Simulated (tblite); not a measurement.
Species: C6H11NSi.
Cartesian coordinates in Å at the GFN2-xTB level; atoms count from 1:
```
atom  x, y, z in Å
C1     2.5156   -0.4150    1.2843
C2     2.2863    0.4830    0.3463
C3     1.3688    0.2652   -0.8198
N4     0.4542    1.3756   -0.8984
C5    -0.7792    1.2186   -0.7126
C6    -1.5203   -0.0124   -0.3854
C7    -1.8882   -0.8834   -1.3161
Si8   -1.8771   -0.2285    1.4618
H9     3.1827   -0.2205    2.1070
H10    2.0548   -1.3899    1.2631
H11    2.7461    1.4606    0.3795
H12    1.9625    0.2892   -1.7421
H13    0.8703   -0.7116   -0.7392
H14   -1.3829    2.1231   -0.7581
H15   -2.4372   -1.7787   -1.0723
H16   -1.6684   -0.7341   -2.3636
H17   -2.5880   -1.4950    1.6395
H18   -0.6072   -0.2336    2.1891
H19   -2.7026    0.8967    1.9061
```

Method: GFN2-xTB as coded in tblite; computed harmonic values from a numerical Hessian at the method's own geometry, unscaled. Against measured fundamentals such values can be off by several per cent, at times by over 20. Modes of hydrogen on silicon can be 10 to 20 % off. One conformer, not necessarily the lowest.

Harmonic wavenumbers (cm⁻¹): 28.3, 35.0, 69.9, 81.9, 144.7, 169.0, 242.7, 314.8, 344.4, 418.7, 491.9, 507.9, 539.8, 607.2, 632.8, 653.8, 768.3, 778.9, 785.0, 793.7, 857.7, 892.2, 913.7, 926.1, 953.6, 974.7, 1022.0, 1039.0, 1138.1, 1148.4, 1190.1, 1257.0, 1300.2, 1308.6, 1414.2, 1423.6, 1450.1, 1669.4, 1716.2, 1731.3, 2257.7, 2267.5, 2271.7, 2872.5, 2912.6, 2970.1, 3064.9, 3076.3, 3092.4, 3092.9, 3121.9.

A = 2249, B = 1119, C = 901.0 MHz; mass 125.066 u (most abundant isotopes); point group C1, symmetry number 1.

Zero-point energy?

Half the sum of the wavenumbers: 31868 cm⁻¹ = 91.11 kcal/mol.

What is S at 500 K and 1 bar for an ideal gas of classical rigid rotors and harmonic oscillators?

Translation 42.98, rotation 30.88, vibration 56.54: S = 130.4 cal/(mol K).

And Cp and H(500 K) − H(0)?

Cp = 58.87 cal/(mol K), of which vibrations give 50.92 (their classical limit is 51 R = 101.3); H(500 K) − H(0) = 17.55 kcal/mol without the zero-point energy, 13.58 from vibrations.

What must be added to the electronic energy to get the Gibbs energy at 500 K and 1 bar?

ZPE + [H(500 K) − H(0)] − T·S = 91.11 + 17.55 − 65.20 = 43.46 kcal/mol.

How do the functions run with temperature in this model?

| T (K) | S (cal/(mol K)) | Cp (cal/(mol K)) | H − H(0) (kcal/mol) | G − H(0) (kcal/mol) | ln q(vib) |
| --- | --- | --- | --- | --- | --- |
| 50 | 61.9 | 15.4 | 0.59 | -2.51 | 1.31 |
| 100 | 74.1 | 20.1 | 1.48 | -5.93 | 3.12 |
| 298.15 | 104.8 | 40.5 | 7.41 | -23.84 | 9.15 |
| 373.15 | 114.8 | 48.1 | 10.74 | -32.08 | 11.27 |
| 750 | 157.3 | 73.8 | 34.28 | -83.71 | 21.38 |
| 1000 | 180.0 | 83.5 | 54.02 | -125.95 | 27.44 |

q(vib) and H(0) count from the zero-point level.

Which modes carry the vibrational entropy at 500 K?

28.3 cm⁻¹: 6.97; 35.0 cm⁻¹: 6.55; 69.9 cm⁻¹: 5.18; 81.9 cm⁻¹: 4.86; 144.7 cm⁻¹: 3.74; 169.0 cm⁻¹: 3.44 cal/(mol K); the other 45 give 25.79 together.

Blend soft modes into free rotors: weight 1/[1 + (100 cm⁻¹/ν̃)⁴] for the oscillator and the rest for a rotor with moment μB/(μ + B), μ = h/(8π²ν), B = 10⁻⁴⁴ kg m². What vibrational entropy results?

49.82 cal/(mol K) in place of 56.54, which changes −T·S at 500 K by +3.36 kcal/mol.

Hindered rotation and anharmonicity are outside this model. Other conformers, if any are populated, would add a mixing term that is left out. The structure is chiral; the term R ln 2 for an equal mix with its mirror image is left out.

Hardware: one thread of an Intel Xeon at 2.50 GHz, shared host. Cost: 1.7 s wall. This covers the Hessian and the dipole derivatives.
